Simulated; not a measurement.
Po, configuration [Xe] 4f14 5d9.5 6s2 6p4.5 (fractional occupations, a model configuration).

Calculated with a radial shooting solver on a logarithmic mesh with Libxc functionals: Dirac Kohn-Sham, LDA (Slater exchange, Perdew-Wang correlation), spin-unpolarised, spherical densities, finite nucleus; open shells fill j = l - 1/2 first; Fermi nuclear charge, rms radius 5.5628 fm.

Energy parts (eV):
part                       energy
total                  -604859.39
kinetic                 709524.03
electron-nucleus      -1535429.46
Hartree                 231794.18
exchange-correlation    -10748.13

Orbitals (lengths in bohr, moments of r in powers of bohr; <r^-3> diverges for s and p1/2; r(90%) holds 90 % of the orbital's charge):
orbital  occ.  eigenvalue (eV)  <r^-3>  r(90%)
1s1/2       2        -92965.78       -  0.0286
2s1/2       2        -16768.56       -   0.102
2p1/2       2        -16132.18       -  0.0887
2p3/2       4        -13678.68   25460   0.101
3s1/2       2        -4070.837       -   0.248
3p1/2       2        -3780.147       -   0.240
3p3/2       4        -3229.033    6070   0.263
3d3/2       4        -2749.081    1069   0.237
3d5/2       6        -2632.586   863.3   0.243
4s1/2       2        -947.7170       -   0.531
4p1/2       2        -820.3783       -   0.538
4p3/2       4        -683.3851    1516   0.587
4d3/2       4        -475.2996   244.3   0.607
4d5/2       6        -449.7270   192.4   0.623
4f5/2       6        -178.7571   43.57   0.672
4f7/2       8        -172.7723   41.18   0.682
5s1/2       2        -173.7060       -    1.15
5p1/2       2        -128.5698       -    1.23
5p3/2       4        -101.0469   301.0    1.36
5d3/2       4         -37.1019   34.52    1.71
5d5/2     5.5         -33.5733   26.55    1.77
6s1/2       2         -17.7410       -    2.95
6p1/2       2          -8.0515       -    3.72
6p3/2     2.5          -5.4275   26.59    4.35

The highest occupied level is 6p3/2 at -5.427 eV. The density falls to 0.001 e/bohr^3 at r = 4.70 bohr. The electron density at the nucleus is 3.203e+06 e/bohr^3. Summed over all electrons, <r^2> = 76.47 bohr^2, which gives a Langevin (diamagnetic) susceptibility term of -60.6 x 10^-6 cm^3/mol.

Cost: the calculation behind this took 0.22 s of wall time on one thread (processor not recorded).
